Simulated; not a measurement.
The plutonium ion Pu+, 93 electrons, occupied as [Rn] 5f6 7s1.

Method: Dirac Kohn-Sham, PBE, spin-unpolarised, spherical densities, finite nucleus; open shells are shared between the two j in proportion to 2j + 1; Fermi nuclear charge, rms radius 5.8948 fm; computed with a radial shooting solver on a logarithmic mesh with Libxc functionals.

Energy parts (hartree):
| part | energy |
|---|---|
| total | -29669.4220 |
| kinetic | 36705.4553 |
| electron-nucleus | -76897.6523 |
| Hartree | 11020.7648 |
| exchange-correlation | -497.9897 |

Orbitals (lengths in bohr, moments of r in powers of bohr; r(max) is where P^2 peaks):
orbital,occ.,eigenvalue (hartree),<r^2>,r(max),<r^4>
1s1/2,2,-4478.826,0.0002466,0.007818,1.750e-07
2s1/2,2,-843.5383,0.003618,0.04700,0.00002348
2p1/2,2,-814.9947,0.002477,0.03331,0.00001330
2p3/2,4,-658.4127,0.003639,0.04250,0.00002605
3s1/2,2,-214.5351,0.02341,0.1328,0.0008337
3p1/2,2,-201.3155,0.02096,0.1227,0.0007027
3p3/2,4,-165.0344,0.02705,0.1409,0.001146
3d3/2,4,-143.8866,0.02024,0.1081,0.0007212
3d5/2,6,-136.6116,0.02186,0.1130,0.0008285
4s1/2,2,-55.46010,0.1081,0.2951,0.01673
4p1/2,2,-49.41834,0.1074,0.2907,0.01691
4p3/2,4,-39.85715,0.1344,0.3258,0.02630
4d3/2,4,-30.18585,0.1330,0.3132,0.02725
4d5/2,6,-28.43867,0.1415,0.3232,0.03075
4f5/2,6,-15.71555,0.1335,0.2735,0.03158
4f7/2,8,-15.25173,0.1376,0.2779,0.03348
5s1/2,2,-12.53647,0.4585,0.6099,0.2945
5p1/2,2,-10.14523,0.4955,0.6259,0.3500
5p3/2,4,-7.82505,0.6207,0.6980,0.5505
5d3/2,4,-4.30744,0.7794,0.7503,0.9185
5d5/2,6,-3.96238,0.8334,0.7737,1.053
5f5/2,2.57143,-0.31597,2.443,0.9832,15.17
5f7/2,3.42857,-0.27845,2.682,1.004,19.16
6s1/2,2,-2.01487,2.259,1.297,7.368
6p1/2,2,-1.32662,2.858,1.416,12.25
6p3/2,4,-0.96402,3.856,1.620,22.64
7s1/2,1,-0.32797,16.01,3.313,381.7

The highest occupied level is 5f7/2 at -7.577 eV. The density falls to 0.001 e/bohr^3 at r = 4.59 bohr. Summed over all electrons, <r^2> = 74.35 bohr^2, which gives a Langevin (diamagnetic) susceptibility term of -58.9 x 10^-6 cm^3/mol. The electron density at the nucleus is 7.245e+06 e/bohr^3.

Cost: the run behind this needed 0.18 s (wall time) on one thread (processor not recorded).
